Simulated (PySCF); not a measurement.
A mixed set of molecules.

All values: PBE0/def2-SVPD (PySCF) at GFN2-xTB geometries, gas phase, one conformer each. Core orbitals are frozen in the response; Δα² is half the sum of the squared differences of the principal polarisabilities.

(1) Rank by HOMO energy, highest first.
A. `C1=CC1=CCC=C`
B. `C[C@H](OC)CC(=O)Cl`
C. `CC#C[C@@H]1[C@H]2C[C@@H]12`
D. `C=C/C(=C\C#C)C`
E. `OC(=O)CC(C)(C)Cl`
F. `CC#C[SiH]1OCCO1`

(2) Rank by mean static polarisability, highest first.
A. `C#C/C=C(/C)C=C`
B. `CC(C)(Cl)CC(=O)O`
C. `CC#C[SiH]1OCCO1`
D. `CO[C@@H](C)CC(=O)Cl`
E. `CC#C[C@@H]1[C@H]2C[C@@H]12`

## Answers

(1) A (-5.92 eV), D (-6.49 eV), C (-6.97 eV), F (-7.71 eV), B (-7.89 eV), E (-8.40 eV).

(2) A (13.63 Å³), C (12.90 Å³), D (12.45 Å³), B (12.05 Å³), E (11.74 Å³).

All values together:

| SMILES | formula | μ (D) | HOMO (eV) | LUMO (eV) | α (Å³) | Δα (Å³) | electrons | α per electron (Å³) |
| --- | --- | --- | --- | --- | --- | --- | --- | --- |
| CC#C[C@@H]1[C@H]2C[C@@H]12 | C7H8 | 0.81 | -6.97 | 0.83 | 11.74 | 7.94 | 50 | 0.235 |
| C#CC=C1CCC1 | C7H8 | 1.36 | -6.59 | -0.70 | 12.32 | 8.75 | 50 | 0.246 |
| CC#C[SiH]1OCCO1 | C5H8O2Si | 1.52 | -7.71 | -0.19 | 12.90 | 7.13 | 68 | 0.190 |
| C#CC1=C[C@H]1CC | C7H8 | 0.32 | -6.89 | -1.20 | 12.29 | 7.20 | 50 | 0.246 |
| CO[C@@H](C)CC(=O)Cl | C5H9ClO2 | 2.32 | -7.89 | -1.32 | 12.45 | 4.31 | 72 | 0.173 |
| CC(C)(Cl)CC(=O)O | C5H9ClO2 | 1.87 | -8.40 | -0.27 | 12.05 | 3.03 | 72 | 0.167 |
| C=CCC=C1C=C1 | C7H8 | 2.35 | -5.92 | -0.66 | 12.52 | 9.11 | 50 | 0.250 |
| C#C/C=C(/C)C=C | C7H8 | 0.89 | -6.49 | -1.47 | 13.63 | 11.17 | 50 | 0.273 |

Conformers: `[CH3:1][C:2]#[C:3][SiH:4]1[O:5][CH2:6][CH2:7][O:8]1` with C3–Si4–O5–C6 109°, Si4–O5–C6–C7 16°, O5–C6–C7–O8 -21°, C6–C7–O8–Si4 17°; `[CH:1]#[C:2][C:3]1=[CH:4][C@H:5]1[CH2:6][CH3:7]` with C4–C5–C6–C7 144°; `[CH3:1][O:2][C@@H:3]([CH3:4])[CH2:5][C:6](=[O:7])[Cl:8]` with C1–O2–C3–C4 159°, O2–C3–C5–C6 167°, C3–C5–C6–O7 -50°; `[CH3:1][C:2]([CH3:3])([Cl:4])[CH2:5][C:6](=[O:7])[OH:8]` with C1–C2–C5–C6 63°, C2–C5–C6–O7 0°, C5–C6–O8–H 180°; `[CH2:1]=[CH:2][CH2:3][CH:4]=[C:5]1[CH:6]=[CH:7]1` with C1–C2–C3–C4 -116°, C2–C3–C4–C5 -117°; `[CH:1]#[C:2]/[CH:3]=[C:4](/[CH3:5])[CH:6]=[CH2:7]` with C3–C4–C6–C7 180°.

Q: How closely does the mean polarisability follow the number of electrons in this set?

A: The correlation coefficient is -0.07; α per electron runs from 0.167 to 0.273 Å³.

Time and hardware: 8 timed runs behind this (TDDFT PBE0/def2-SVPD; inputs of 15 to 17 atoms) took 27 to 76 s of wall time each (median 48 s), on one thread of various Arm Neoverse processors (where recorded). Some hosts were shared with other jobs, which can slow a run.
